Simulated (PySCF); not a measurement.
Intended: H$_{4}$BFO, singlet, geometry from GFN2-xTB, PBE0/6-31G in PySCF.

Here is a job for PySCF.
```python
from pyscf import gto, scf, dft

mol = gto.M(
    atom='''
B    -0.69777348    0.19421982    0.15851956
H    -0.96558670    0.44611225    1.28270767
H    -1.55593094   -0.15856471   -0.57502081
F     0.16387126    1.10595914   -0.41205617
O     0.35177969   -1.14931109    0.26230466
H     1.08692168   -0.77713300    0.76692660
H     0.63438445   -1.24065719   -0.65714301
''',
    basis='6-31g',
    verbose=4,
)

mf = dft.RKS(mol)
mf = mf.define_xc_('0.25*HF + 0.75*PBE, PBE', xctype='GGA')
mf.kernel()
```

The log (banner, timings and long lists left out):

```
PySCF version 2.14.0

[INPUT] verbose = 4
[INPUT] num. atoms = 7
[INPUT] num. electrons = 26
[INPUT] charge = 0
[INPUT] spin (= nelec alpha-beta = 2S) = 0
[INPUT] symmetry False subgroup None
[INPUT] Mole.unit = angstrom
[INPUT] Symbol           X                Y                Z      unit          X                Y                Z       unit  Magmom
[INPUT]  1 B     -0.697773480000   0.194219820000   0.158519560000 AA   -1.318600774185   0.367022267762   0.299558553787 Bohr   0.0
[INPUT]  2 H     -0.965586700000   0.446112250000   1.282707670000 AA   -1.824694412523   0.843029973313   2.423966194179 Bohr   0.0
[INPUT]  3 H     -1.555930940000  -0.158564710000  -0.575020810000 AA   -2.940283345337  -0.299643874921  -1.086631846826 Bohr   0.0
[INPUT]  4 F      0.163871260000   1.105959140000  -0.412056170000 AA    0.309671801087   2.089959879560  -0.778673309237 Bohr   0.0
[INPUT]  5 O      0.351779690000  -1.149311090000   0.262304660000 AA    0.664767270284  -2.171883192025   0.495683968597 Bohr   0.0
[INPUT]  6 H      1.086921680000  -0.777133000000   0.766926600000 AA    2.053984294052  -1.468568532362   1.449281231644 Bohr   0.0
[INPUT]  7 H      0.634384450000  -1.240657190000  -0.657143010000 AA    1.198812868183  -2.344502303572  -1.241820313572 Bohr   0.0

nuclear repulsion = 74.9966654319985
number of shells = 23
number of NR pGTOs = 82
number of NR cGTOs = 35
basis = 6-31g
ecp = {}

******** <class 'pyscf.dft.rks.RKS'> ********
method = RKS
initial guess = minao
damping factor = 0
level_shift factor = 0
DIIS = <class 'pyscf.scf.diis.CDIIS'>
diis_start_cycle = 1
diis_space = 8
diis_damp = 0
SCF conv_tol = 1e-09
SCF conv_tol_grad = None
SCF max_cycles = 50
direct_scf = True
direct_scf_tol = 1e-13
XC library pyscf.dft.libxc version 7.1.2
    S. Lehtola, C. Steigemann, M. J. T. Oliveira, and M. A. L. Marques,  SoftwareX 7, 1–5 (2018)
XC functionals = LDA,VWN
    P. A. M. Dirac,  Math. Proc. Cambridge Philos. Soc. 26, 376 (1930)
    F. Bloch,  Z. Phys. 57, 545 (1929)
    S. H. Vosko, L. Wilk, and M. Nusair,  Can. J. Phys. 58, 1200 (1980)
radial grids:
    Treutler-Ahlrichs [JCP 102, 346 (1995); DOI:10.1063/1.469408] (M4) radial grids

becke partition: Becke, JCP 88, 2547 (1988); DOI:10.1063/1.454033
pruning grids: <function nwchem_prune>
grids dens level: 3
symmetrized grids: False
atomic radii adjust function: <function treutler_atomic_radii_adjust>
small_rho_cutoff = 0
Set gradient conv threshold to 3.16228e-05
Initial guess from minao.
tot grids = 81624
init E= -196.359279325722
  HOMO = -0.207985966596535  LUMO = 0.0727480390141007  gap/eV = 7.63916
cycle= 1 E= -196.19611279986  delta_E= 0.163  |g|= 0.214  |ddm|= 2.23
  HOMO = -0.10572021967229  LUMO = 0.0206346656445948  gap/eV = 3.43829
cycle= 2 E= -196.208917108526  delta_E= -0.0128  |g|= 0.132  |ddm|= 0.657
  HOMO = -0.14026953847528  LUMO = 0.0311804617980602  gap/eV = 4.66539
cycle= 3 E= -196.215245974322  delta_E= -0.00633  |g|= 0.0435  |ddm|= 0.267
  HOMO = -0.136274888753376  LUMO = 0.0350623830519248  gap/eV = 4.66232
cycle= 4 E= -196.215651480864  delta_E= -0.000406  |g|= 0.0149  |ddm|= 0.0646
  HOMO = -0.136292934522639  LUMO = 0.034454514304147  gap/eV = 4.64627
cycle= 5 E= -196.215692052602  delta_E= -4.06e-05  |g|= 0.00334  |ddm|= 0.0163
  HOMO = -0.136269190571104  LUMO = 0.0341755592463269  gap/eV = 4.63804
cycle= 6 E= -196.215695055284  delta_E= -3e-06  |g|= 0.000492  |ddm|= 0.00472
  HOMO = -0.136286888685627  LUMO = 0.0341910094141844  gap/eV = 4.63894
cycle= 7 E= -196.215695070396  delta_E= -1.51e-08  |g|= 0.000422  |ddm|= 0.000572
  HOMO = -0.136260731889299  LUMO = 0.0341817973738885  gap/eV = 4.63798
cycle= 8 E= -196.215695102523  delta_E= -3.21e-08  |g|= 1.77e-05  |ddm|= 0.00049
  HOMO = -0.136261218636315  LUMO = 0.0341835543962015  gap/eV = 4.63804
cycle= 9 E= -196.215695102599  delta_E= -7.61e-11  |g|= 4.8e-07  |ddm|= 2.44e-05
  HOMO = -0.136261284284118  LUMO = 0.0341834903342755  gap/eV = 4.63804
Extra cycle  E= -196.215695102599  delta_E= 2.84e-13  |g|= 6.84e-07  |ddm|= 1.42e-06
converged SCF energy = -196.215695102599
```

### Question
Why isn't this the intended calculation, and what should change?

### Answer
The hybrid was given through define_xc_ with an HF term. The run ends without an error, but the exact-exchange term is dropped: -196.21570 Eh against -202.08046 Eh for the correct input. Mend: mf.xc = 'pbe0'.
```diff
 mf = dft.RKS(mol)
-mf = mf.define_xc_('0.25*HF + 0.75*PBE, PBE', xctype='GGA')
+mf.xc = 'pbe0'
 mf.kernel()
```
